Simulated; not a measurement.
Reactions of `[CH2]1OC[SiH2][AlH]1`.

Gas-phase electronic energies from the program, PBE0-D4/def2-TZVP geometries. CCSD(T)/CBS is the MP2 limit (def2-TZVPP, def2-QZVPP) plus CCSD(T) − MP2 in def2-TZVPP, frozen cores. This one scheme is used for every species, atoms too. Functionals use def2-TZVPP. Open shells (•) are unrestricted, without spin–orbit coupling. Spin–orbit coupling would lower the free atoms: a little for Al, C, O, Si. Each species was taken in one conformer, which may not be the lowest.

| reaction | ωB97M-V (kJ/mol) | ωB97X-V (kJ/mol) | B2PLYP (kJ/mol) | CCSD(T)/CBS(def2) (kJ/mol) |
| --- | --- | --- | --- | --- |
| `[CH2]1OC[SiH2][AlH]1` → `C=[C]([AlH2])[SiH2]O` | -168 | -153 | -177 | -175 |
| `[CH2]1OC[SiH2][AlH]1` → `O/C=[C](\[AlH2])[SiH3]` | -50 | -38 | -56 | -49 |
| `[CH2]1OC[SiH2][AlH]1` → Al• + 2 C• + 7 H• + O• + Si• | 4097 | 4114 | 4028 | 4089 |
| `[CH2]1OC[SiH2][AlH]1` → `O[SiH]1C[CH2][AlH]1` | -172 | -164 | -171 | -176 |
| `[CH2]1OC[SiH2][AlH]1` → `[CH2]1O[SiH2][CH2][AlH]1` | -214 | -203 | -210 | -210 |

Largest T1 diagnostic: 0.018, for Al•.

Wall-clock times of runs on species here (12 atoms): PBE0-D4/def2-TZVPP single point (5 runs), 1.4 to 5.5 s each; PBE0-D4/def2-TZVP vibrational analysis (3 runs), 2.9 to 3.5 min each. They ran on 4 threads of various AMD EPYC and Arm Neoverse processors (where recorded). Some hosts were shared, so the times are rough. The program was a development build.
